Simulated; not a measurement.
C20H28B, 49 atoms. Hardware: 2 threads of AMD EPYC 7R13 on a shared host and a share (18 GiB) of an NVIDIA H100 80GB HBM3.

Correlated methods freeze 21 core orbitals. Single mean-field runs in def2-SVP, def2-TZVP are fitted with def2-universal-jkfit.

How many basis functions does each of these runs have, and roughly what does it cost? PBE-D4/def2-TZVP, charge 1 singlet, energy, from earlier orbitals; B2PLYP/def2-TZVP, charge 1 triplet at the geometry of the charge 0 doublet, energy, from earlier orbitals; PBE0-D4/def2-TZVP, charge -1 singlet at the geometry of the charge 0 doublet, energy; PBE with 35 % exact exchange/def2-SVP, charge 0 doublet, energy, from earlier orbitals; PBE-D4/def2-SVP, charge 1 singlet, relaxation, 7 steps; PBE-D4/def2-SVP, charge 0 doublet, energy with a search over starts; r2SCAN-D4/def2-TZVP, charge 0 doublet, energy, from earlier orbitals; PBE with 50 % exact exchange/def2-SVP, charge 0 doublet, energy, from earlier orbitals; r2SCANh-D4/def2-TZVP, charge 0 doublet, energy, from earlier orbitals; PBE0-D4/def2-TZVP, charge 1 triplet at the geometry of the charge 0 doublet, energy; PBE-D4/def2-SVP, charge 0 doublet, relaxation, 15 steps; HF/STO-3G, charge 0 doublet, energy.

Other jobs shared the machine, so times can vary by a factor of up to 3. A dash marks memory too small to be measured apart from the calling script's.

```json
{"run": "HF/STO-3G, charge 0 doublet, energy", "functions": "133", "fitting or Cholesky vectors": "1959", "wall time": "9 s", "peak host memory (GiB)": "–"}
{"run": "PBE0-D4/def2-TZVP, charge -1 singlet at the geometry of the charge 0 doublet, energy", "functions": "819", "fitting or Cholesky vectors": "2079", "wall time": "11 s", "peak host memory (GiB)": "–"}
{"run": "PBE with 50 % exact exchange/def2-SVP, charge 0 doublet, energy, from earlier orbitals", "functions": "434", "fitting or Cholesky vectors": "2079", "wall time": "11 s", "peak host memory (GiB)": "–"}
{"run": "PBE-D4/def2-TZVP, charge 1 singlet, energy, from earlier orbitals", "functions": "819", "fitting or Cholesky vectors": "2079", "wall time": "12 s", "peak host memory (GiB)": "–"}
{"run": "PBE-D4/def2-SVP, charge 0 doublet, energy with a search over starts", "functions": "434", "fitting or Cholesky vectors": "2079", "wall time": "13 s", "peak host memory (GiB)": "–"}
{"run": "PBE with 35 % exact exchange/def2-SVP, charge 0 doublet, energy, from earlier orbitals", "functions": "434", "fitting or Cholesky vectors": "2079", "wall time": "13 s", "peak host memory (GiB)": "–"}
{"run": "r2SCAN-D4/def2-TZVP, charge 0 doublet, energy, from earlier orbitals", "functions": "819", "fitting or Cholesky vectors": "2079", "wall time": "17 s", "peak host memory (GiB)": "1.4"}
{"run": "r2SCANh-D4/def2-TZVP, charge 0 doublet, energy, from earlier orbitals", "functions": "819", "fitting or Cholesky vectors": "2079", "wall time": "18 s", "peak host memory (GiB)": "1.4"}
{"run": "PBE-D4/def2-SVP, charge 1 singlet, relaxation, 7 steps", "functions": "434", "fitting or Cholesky vectors": "2079", "wall time": "34 s", "peak host memory (GiB)": "–"}
{"run": "B2PLYP/def2-TZVP, charge 1 triplet at the geometry of the charge 0 doublet, energy, from earlier orbitals", "functions": "819", "fitting or Cholesky vectors": "2079", "wall time": "36 s", "peak host memory (GiB)": "5.6"}
{"run": "PBE0-D4/def2-TZVP, charge 1 triplet at the geometry of the charge 0 doublet, energy", "functions": "819", "fitting or Cholesky vectors": "2079", "wall time": "45 s", "peak host memory (GiB)": "1.5"}
{"run": "PBE-D4/def2-SVP, charge 0 doublet, relaxation, 15 steps", "functions": "434", "fitting or Cholesky vectors": "2079", "wall time": "72 s", "peak host memory (GiB)": "–"}
```
